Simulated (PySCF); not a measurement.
**Structure from NMR data**

The spectra below were simulated for a compound C$_{7}$H$_{11}$N.

¹H NMR (400 MHz, computed): δ 7.07 (m, 1H), 6.50 (m, 1H), 6.50 (m, 1H), 6.21 (d, 1H), 5.71 (m, 1H), 5.62 (m, 1H), 5.53 (m, 1H), 3.99 (s, 2H), 0.50 (br s, 2H).

¹³C{¹H} NMR (computed): δ 148.4 (C), 146.5 (CH), 140.1 (CH), 139.9 (CH), 126.5 (CH2), 126.3 (CH2), 43.7 (CH2).

[PySCF: σ from GIAO-PBE0/pcSseg-1; coordinates at the GFN2-xTB level; non-relativistic; equivalent nuclei averaged; single conformer; no solvent]

References, each an isolated molecule treated in the same way: ¹H (31.72 ppm) and ¹³C (186.93 ppm) vs TMS.

Question: What is the structure?

Answer: 
1. Rings plus π bonds: 3 (no ring in the answer).
2. 7 carbon signals for 7 carbons: no two carbons are equivalent.
3. Carbon types of the structure: 1 × C, 3 × CH, 3 × CH2, leaving 2 H on heteroatoms.
4. δC 148.4: fully substituted alkene carbon; the olefinic region.
5. δC 146.5, 140.1, 139.9: alkene CH; the olefinic region.
6. δC 126.5, 126.3: terminal =CH2 carbon; as expected for a trigonal carbon in a double bond.
7. δC 43.7: allylic sp3 CH2 bonded to N; pulled downfield by the heteroatom.
8. δH 7.07, 6.50, 6.21: hydrogen on an alkene CH; olefinic region.
9. δH 6.50, 5.71, 5.62, 5.53: hydrogen on a terminal =CH2 carbon; attached to an sp2 carbon and in the plane of the double bond.
10. δH 0.50: hydrogen on an amine nitrogen; exchangeable; this is the value without hydrogen bonding to other molecules.

Structure: SMILES C=C/C=C(/C=C)CN.

The shifts were computed for this structure.

Exchangeable OH/NH protons stand at their gas-phase positions; hydrogen bonding in a real sample shifts them, mostly to higher δ. Shifts are as computed. Against solution values, carbons near 30 ppm lie about +3 ppm off and those near 130 ppm about +5 ppm. Of 1211 compounds with measured shifts, 218 miss one by over three times the rms of a fit or turn the order of signals round; such compounds aren't used in these exercises. Multiplicities follow the n + 1 count of equivalent neighbours, as no J values were calculated; m marks all less simple cases, F and P coupling included.

Cost: the PBE0/pcSseg-1 NMR shielding run behind this (19 atoms in its input) took 46 s of wall time on one thread of Intel Xeon Platinum 8375C, with a peak memory of 0.85 GiB. The host was shared with other jobs.
